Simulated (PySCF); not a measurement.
Compound: B(NCMe)Me3, C5H12BN.
Bonds: B1–N2, B1–C8, B1–C12, B1–C16, N2–C3, C3–C4. Hydrogens: H5, H6, H7 on C4; H9, H10, H11 on C8; H13, H14, H15 on C12; H17, H18, H19 on C16.

Method used: PBE0-D3(BJ)/def2-SVP geometry optimisation, gas phase (PySCF).

(1) List the bond lengths and angles at this level.

## Answers

(1) 
| bond | length (pm) |
| --- | --- |
| B1–N2 | 158.8 |
| B1–C8, B1–C12, B1–C16 | 162.6 |
| N2–C3 | 115.0 |
| C3–C4 | 144.7 |
| C4–H5, C4–H6, C4–H7 | 109.9 |
| C8–H9 and 8 like bonds | 110.4 |

Bonds in one row agree within 1 pm and their mean is given. A selection of angles:
| angle | degrees |
| --- | --- |
| N2–B1–C8 | 105.2 |
| C8–B1–C12 | 113.5 |
| B1–N2–C3 | 179.8 |
| N2–C3–C4 | 180.0 |
| C3–C4–H5 | 109.9 |
| H5–C4–H6 | 109.0 |
| B1–C8–H9 | 108.4 |
| B1–C8–H10 | 113.2 |
| H9–C8–H10 | 106.9 |

All 3 B–C bonds measure 1.626 to 1.627 Å. B1 (boron bonded to 3 C and N) is distorted tetrahedral (angles from 105.1° to 113.6°).

No frequency check.

Time and hardware: the PBE0-D3(BJ)/def2-SVP geometry optimisation behind this (19 atoms in its input) needed 76 s of wall time on one thread of Arm Neoverse V2, with a peak memory of 0.66 GiB. The host was shared with other jobs, which can slow a run.
